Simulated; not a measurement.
C7H15CuN2⁺, that is Cu(amdMe)(C3H6) with one electron fewer. Charge 1, multiplicity 2. Geometry PBE-D4/def2-SVP; atoms count from 1.

```xyz
25

Cu   -0.6787   -0.7133   -0.0990
N     1.3650   -0.7548   -0.1724
C     2.5216   -1.6025   -0.1131
C     1.4580    0.5820   -0.3336
C     2.7432    1.3316   -0.4711
N     0.2147    1.1035   -0.3557
C    -0.0472    2.5071   -0.5167
H     3.1789   -1.4682   -1.0030
H     2.2140   -2.6609   -0.0463
H     3.1517   -1.3601    0.7755
H     3.2599    1.0338   -1.4082
H     3.4289    1.0809    0.3639
H     2.5965    2.4254   -0.4898
H    -1.1368    2.6847   -0.5468
H     0.4072    2.9081   -1.4515
H     0.3834    3.0989    0.3245
C    -1.9968   -2.2418    0.1537
C    -2.7112   -1.0474    0.0614
C    -3.2668   -0.2880    1.2348
H    -1.7908   -2.7024    1.1367
H    -1.8677   -2.8917   -0.7288
H    -3.1035   -0.7568   -0.9331
H    -3.1666    0.8090    1.1087
H    -4.3572   -0.4913    1.3158
H    -2.7998   -0.5854    2.1942
```

Single mean-field runs in def2-TZVP are fitted with def2-universal-jkfit.

Estimate the Mulliken populations from the PBE0/def2-TZVP orbitals of the program.


```json
{"atom": "Cu1", "charge (e)": "0.02", "spin (α − β)": "0.01", "d electrons": "9.76"}
{"atom": "N2", "charge (e)": "-0.10", "spin (α − β)": "0.58", "d electrons": "–"}
{"atom": "C3", "charge (e)": "-0.35", "spin (α − β)": "-0.04", "d electrons": "–"}
{"atom": "C4", "charge (e)": "0.30", "spin (α − β)": "-0.22", "d electrons": "–"}
{"atom": "C5", "charge (e)": "-0.40", "spin (α − β)": "0.01", "d electrons": "–"}
{"atom": "N6", "charge (e)": "-0.09", "spin (α − β)": "0.57", "d electrons": "–"}
{"atom": "C7", "charge (e)": "-0.39", "spin (α − β)": "-0.04", "d electrons": "–"}
{"atom": "H8", "charge (e)": "0.18", "spin (α − β)": "0.04", "d electrons": "–"}
{"atom": "H9", "charge (e)": "0.18", "spin (α − β)": "0.00", "d electrons": "–"}
{"atom": "H10", "charge (e)": "0.18", "spin (α − β)": "0.05", "d electrons": "–"}
{"atom": "H11", "charge (e)": "0.19", "spin (α − β)": "-0.01", "d electrons": "–"}
{"atom": "H12", "charge (e)": "0.18", "spin (α − β)": "-0.01", "d electrons": "–"}
{"atom": "H13", "charge (e)": "0.18", "spin (α − β)": "0.00", "d electrons": "–"}
{"atom": "H14", "charge (e)": "0.18", "spin (α − β)": "0.00", "d electrons": "–"}
{"atom": "H15", "charge (e)": "0.19", "spin (α − β)": "0.04", "d electrons": "–"}
{"atom": "H16", "charge (e)": "0.19", "spin (α − β)": "0.04", "d electrons": "–"}
{"atom": "C17", "charge (e)": "-0.25", "spin (α − β)": "0.00", "d electrons": "–"}
{"atom": "C18", "charge (e)": "0.02", "spin (α − β)": "0.00", "d electrons": "–"}
{"atom": "C19", "charge (e)": "-0.40", "spin (α − β)": "0.00", "d electrons": "–"}
{"atom": "H20", "charge (e)": "0.18", "spin (α − β)": "0.00", "d electrons": "–"}
{"atom": "H21", "charge (e)": "0.18", "spin (α − β)": "0.00", "d electrons": "–"}
{"atom": "H22", "charge (e)": "0.17", "spin (α − β)": "0.00", "d electrons": "–"}
{"atom": "H23", "charge (e)": "0.14", "spin (α − β)": "0.00", "d electrons": "–"}
{"atom": "H24", "charge (e)": "0.17", "spin (α − β)": "0.00", "d electrons": "–"}
{"atom": "H25", "charge (e)": "0.15", "spin (α − β)": "0.00", "d electrons": "–"}
```
Mulliken values depend strongly on the basis.

Where does the spin sit?

Summed by element: Cu 0.01, N 1.15, C -0.30, H 0.14, of 1 unpaired in all. Largest on single atoms: N2 0.58, N6 0.57, C4 -0.22.

And the Mayer bond orders between heavy atoms (over 0.3)?

Cu1–N2 0.51 (2.05 Å); Cu1–N6 0.50 (2.04 Å); Cu1–C17 0.56 (2.03 Å); Cu1–C18 0.47 (2.07 Å); N2–C3 0.98 (1.44 Å); N2–C4 1.29 (1.35 Å); C4–C5 1.01 (1.49 Å); C4–N6 1.32 (1.35 Å); N6–C7 0.97 (1.44 Å); C17–C18 1.44 (1.39 Å); C18–C19 1.02 (1.50 Å).
